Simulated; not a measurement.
Reactions of H₅InN₂O, SMILES `[NH2][In]([NH2])[OH]`.

Isolated molecules relaxed with PBE0-D4/def2-TZVP; ΔE leaves out vibrations. CCSD(T)/CBS adds triple-zeta CCSD(T) − MP2 to the extrapolated MP2 energy (def2 sets, frozen cores). This one scheme is used for every species. DFT in def2-TZVPP. Elements past krypton have def2 core potentials. For Br, In outer-core shells are correlated without core-valence functions, which leaves a few kJ/mol of doubt a bond. Scalar relativity is left out up to krypton. One conformer a species, not always the lowest.

```tsv
reaction	B2PLYP (kcal/mol)	HF/CBS(def2) (kcal/mol)
`[NH2][In]([NH2])[OH]` + H₂S → `[NH2][In]([OH])[SH]` + NH₃	-20.7	-22.0
`[NH2][In]([NH2])[OH]` + `FC1(Br)C=C1` → `[NH2][In]([OH])[Br]` + `NC1(F)C=C1`	-35.1	-42.4
`[NH2][In]([NH2])[OH]` + H₂S → `[NH2][In]([NH2])[SH]` + H₂O	-14.5	-16.0
`[NH2][In]([NH2])[OH]` + dimethylamine → `C[N](C)[In]([NH2])[NH2]` + H₂O	8.3	10.5
`[NH2][In]([NH2])[OH]` + `O[SiH](F)F` → `[NH2][InH][OH]` + `N[Si](O)(F)F`	-17.0	-20.2
`[NH2][In]([NH2])[OH]` + HCl → `[NH2][In]([NH2])[Cl]` + H₂O	-22.9	-27.4
`[NH2][In]([NH2])[OH]` + H₂ → `[NH2][InH][NH2]` + H₂O	0.8	-3.9
`[NH2][In]([NH2])[OH]` + HBr → `[NH2][In]([OH])[Br]` + NH₃	-32.7	-37.4
`[NH2][In]([NH2])[OH]` + HBr → `[NH2][In]([NH2])[Br]` + H₂O	-27.2	-31.7
`[NH2][In]([NH2])[OH]` + `C/C(N)=C\[SiH3]` → `[CH3][In]([NH2])[OH]` + `NC(N)=C[SiH3]`	1.9	2.2
```

Task: Give the CCSD(T)/CBS values in the same order. (An estimate is asked.)

Result: The calculation gave: -20.3, -34.4, -15.6, 5.3, -16.4, -23.3, 1.2, -32.1, -28.0, 3.4 kcal/mol.

Largest T1 diagnostic: 0.016, for `[NH2][InH][OH]`.

Wall-clock times of runs on species here (2 to 16 atoms): PBE0-D4/def2-TZVPP single point (23 runs), 0.05 to 11 s each on 2 to 4 threads, plus one NVIDIA H100 GPU for one of the runs; PBE0-D4/def2-TZVP vibrational analysis (22 runs), 0.15 s to 7.2 min each on 2 to 4 threads, plus one NVIDIA H100 GPU for 2 of the runs. They ran on various AMD EPYC and Arm Neoverse processors (where recorded). Some hosts and some GPUs were shared with other jobs. The program was a development build.
